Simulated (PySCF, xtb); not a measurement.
hexa-1,5-dien-3-yne (C6H6), SMILES C=CC#CC=C.

xtb with GFN2-xTB at its own geometry gives an orbital gap of 4.07 eV and a dipole moment of 0.12 D.

Geometry: PBE0-D3(BJ)/def2-SVP.

Task: What does ωB97X/def2-TZVP run with PySCF give? (Estimate from the structure and the level; the computed values follow.)

Result: gap 9.10 eV (levels -8.63 and 0.47 eV), dipole 0.15 D.
